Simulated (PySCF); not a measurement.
**At⁺ (astatine, charge +1) across methods**

[Xe] 4f14 5d10 6s1 6p4 7s1, high-spin 5P determinant (an excited configuration). Calculation: PySCF 2.14, in aug-cc-pVTZ-PP with one added diffuse shell each of d, f type with ECP60MDF (6s5p5d3f, 67 functions); scalar relativity through the core potential.

```
   method  E (hartree)  mean ε 6p α (eV)  mean ε 6p β (eV)  mean ε 7s α (eV)  Σ⟨r²⟩ (bohr²)   ⟨S²⟩
    TPSSh    -261.2044           -19.525           -17.070            -7.462          73.92  6.004
      PBE    -261.3053           -18.879           -16.738            -7.388          73.68  6.003
      LDA    -260.9451           -18.998           -16.991            -7.569          73.54  6.002
      UHF   -260.24090           -23.731           -18.786            -8.893          76.09  6.010
  r2SCAN0    -261.3462           -20.775           -17.672            -7.877          74.50  6.007
     PBE0    -261.2914           -20.284           -17.567            -7.866          73.97  6.004
   r2SCAN    -261.3965           -19.546           -16.893            -7.378          74.44  6.007
BHandHLYP    -261.1801           -21.368           -18.393            -8.135          74.73  6.004
   M06-2X    -261.1847           -21.886           -18.075            -8.354          73.84  6.014
```

Energies and moments cover only the electrons outside the core potential. Spin-orbit coupling is strong in this species (close to jj coupling), so the high-spin LS determinant is a model state, not a physical level. The outer electron is Rydberg-like, and this basis confines it to a smaller radius and binds it less than a complete one would.
